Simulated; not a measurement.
The multiplicity was assumed; other spin states weren't computed. def2 core potentials replace the inner electrons of Sb.

All values below come from frozen-core CCSD(T)/def2-SVP // B3LYP-D3(BJ)/def2-SVP run with an electronic-structure code.

Input:
```yaml
crystal:
  periodic: [false, false, false]
  atoms:
    - { symbol: Sb, position_ang: [1.281481, 1.278969, 1.270509] }
    - { symbol: Sb, position_ang: [1.272493, -1.276998, -1.281501] }
    - { symbol: Sb, position_ang: [-1.283481, 1.275006, -1.272473] }
    - { symbol: Sb, position_ang: [-1.270492, -1.277017, 1.283464] }
    - { symbol: O, position_ang: [2.120448, 0.001636, -0.009119] }
    - { symbol: O, position_ang: [-0.001654, 2.120455, -0.001639] }
    - { symbol: O, position_ang: [0.009118, 0.001636, 2.120448] }
    - { symbol: O, position_ang: [-2.120447, -0.001653, 0.009116] }
    - { symbol: O, position_ang: [0.00165, -2.120474, 0.001641] }
    - { symbol: O, position_ang: [-0.009114, -0.001658, -2.120447] }
basis:
  gaussian: { orbitals: def2-SVP }
correlation:
  method: ccsd_t
```

Output:

```
Functional definition: HF
2092 factors; integrals over basis functions are off by at most 1.8e-4 eV
mean field evaluation 1: about -38245.2974 eV, gradient 8.1e1 eV
mean field evaluation 2: about -38246.0816 eV, gradient 8.3e1 eV
mean field evaluation 4: about -38259.0505 eV, gradient 3.8e0 eV
mean field evaluation 8: about -38259.2557 eV, gradient 2.9e-1 eV
mean field evaluation 16: about -38259.2566 eV, gradient 2.2e-6 eV
mean field -38259.25659928 eV, -1406.0017469679 hartree, gradient 2.2e-6 eV, S^2 0.000000; 0 other end points of the search recorded, 0 dependent functions left out
22 core orbitals not correlated
reference -38259.25659928 eV, -1406.0017469679 hartree; 48, 48 occupied and 118, 118 virtual orbitals, 2092 factors
second order -42.40680673 eV of doubles, -0.00000000 eV of singles
cycle   1  -40.59933623 eV  change     1.8e0 eV  update   2.3e-1
cycle   2  -42.12838434 eV  change    -1.5e0 eV  update   8.1e-2
cycle   3  -42.51511619 eV  change   -3.9e-1 eV  update   3.9e-2
cycle   4  -42.48157058 eV  change    3.4e-2 eV  update   1.0e-2
cycle   5  -42.47566165 eV  change    5.9e-3 eV  update   4.5e-3
cycle   6  -42.47949545 eV  change   -3.8e-3 eV  update   1.5e-3
cycle   7  -42.47855713 eV  change    9.4e-4 eV  update   5.3e-4
cycle   8  -42.47801518 eV  change    5.4e-4 eV  update   1.7e-4
cycle   9  -42.47801425 eV  change    9.3e-7 eV  update   5.5e-5
perturbative correction -1.56818238 eV, -0.0576296397 hartree
Total energy: -38303.30279591 eV, -1407.6204148386 hartree
```

Cost: roughly 18 core-minutes.
